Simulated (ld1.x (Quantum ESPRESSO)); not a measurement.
**Md (Z = 101) TM: all-electron and pseudo phase curves**

```
Element                 : mendelevium
Generator               : ld1.x (Quantum ESPRESSO) 7.5
Type                    : norm-conserving Troullier–Martins (Kleinman–Bylander form)
Functional              : PBE
Relativity              : fully relativistic
Frozen core             : [Rn] 5f12
Valence charge          : 3
Reference configuration : 6d1 7s1.5 7p0.5
Partial waves           : 7p (bound): rc 3.45 bohr; 6d (bound): rc 2.75 bohr; 7s (bound): rc 3.05 bohr
Local potential         : the s channel
Core correction         : a·sin(br)/r model core inside 1.35 bohr
```

Open shells are filled in proportion to 2j + 1 (rel_dist='average').

The phase is arctan(r·u′/u) with u = r·R(r), unwrapped; energies in Ry, scanned from -2 to 5 Ry. A pole is an energy at which the radial function vanishes at the test radius. The pseudo phase is shifted by a multiple of π to meet the all-electron one at the reference energy, and phase errors are pseudo minus all-electron; the curves can meet again beyond the range given. Levels narrower than the energy grid can be missing from the lists of poles.

| channel | radius (bohr) | reference energy (Ry) | poles, all-electron | poles, pseudo | unbroken range about the reference energy with phases within 0.05 rad | phase error 1 Ry above the reference energy (rad) |
| --- | --- | --- | --- | --- | --- | --- |
| s | 3.73 | -0.41 | 0.35, 4.72 | 0.34, 3.57 | below 1.3 | -0.008 |
| p1/2 | 3.73 | -0.16 | 1.07 | 1.00, 4.71 | below 1.8 | -0.012 |
| p3/2 | 3.73 | -0.10 | -1.88, 1.70 | 1.22 | -1.7 to 0.2 | -0.080 |
| d3/2 | 3.73 | -0.19 | 0.11, 3.29 | 0.11, 3.72 | below 1.0 | +0.025 |
| d5/2 | 3.73 | -0.14 | 0.22, 3.46 | 0.22, 3.88 | below 1.1 | +0.018 |

Phases in the p1/2 channel:

```tsv
E (Ry)	all-electron	pseudo
-2.00	1.358	1.356
-1.76	1.340	1.337
-1.52	1.316	1.313
-1.28	1.284	1.281
-1.04	1.237	1.234
-0.80	1.162	1.159
-0.56	1.022	1.020
-0.32	0.687	0.686
-0.08	-0.222	-0.223
0.16	-1.033	-1.038
0.40	-1.323	-1.331
0.64	-1.453	-1.463
0.88	-1.528	-1.541
1.12	-1.582	-1.599
1.36	-1.625	-1.649
1.60	-1.665	-1.700
1.84	-1.708	-1.765
2.08	-1.760	-1.863
2.32	-1.832	-2.061
2.56	-1.953	-2.659
2.80	-2.211	-3.848
3.04	-2.931	-4.312
3.28	-3.904	-4.476
3.52	-4.290	-4.558
3.76	-4.446	-4.608
4.00	-4.528	-4.644
4.24	-4.580	-4.671
4.48	-4.616	-4.693
4.72	-4.643	-4.713
4.96	-4.665	-4.732
```

Timing: the run behind this took 3.7 s of wall time on one thread (processor not recorded).
